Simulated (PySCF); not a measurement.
Here is a job for PySCF.
```python
from pyscf import gto, scf, mp

mol = gto.M(
    atom='''
S    -0.00000000   -0.00000000   -0.07864229
H     0.00000000    0.00000000    1.25827659
''',
    basis='def2-tzvpd',
    charge=-1,
    verbose=4,
)

mf = scf.RHF(mol)
mf.kernel()

pt = mp.MP2(mf, frozen=5)
pt.kernel()
print('E(MP2) = %.10f' % pt.e_tot)
```

Task: Estimate the SCF-reference HOMO energy that MP2/def2-TZVPD run with PySCF returns for this input.

Result: -2.58 eV

Task: Estimate the SCF-reference HOMO-LUMO gap that MP2/def2-TZVPD returns for this input.

Result: 8.52 eV. The LUMO of this anion lies above zero, so it is unbound: its energy, and with it the gap, is set by how diffuse the basis is and isn't a physical excitation or attachment energy.

Task: What is the computed MP2 correlation energy (MP2/def2-TZVPD)?

Result: -0.1903 Eh

Task: Estimate the SCF-reference Mulliken (on the basis functions themselves) charges in atom order that MP2/def2-TZVPD returns for this input.

Result: S1 -1.02, H2 0.02
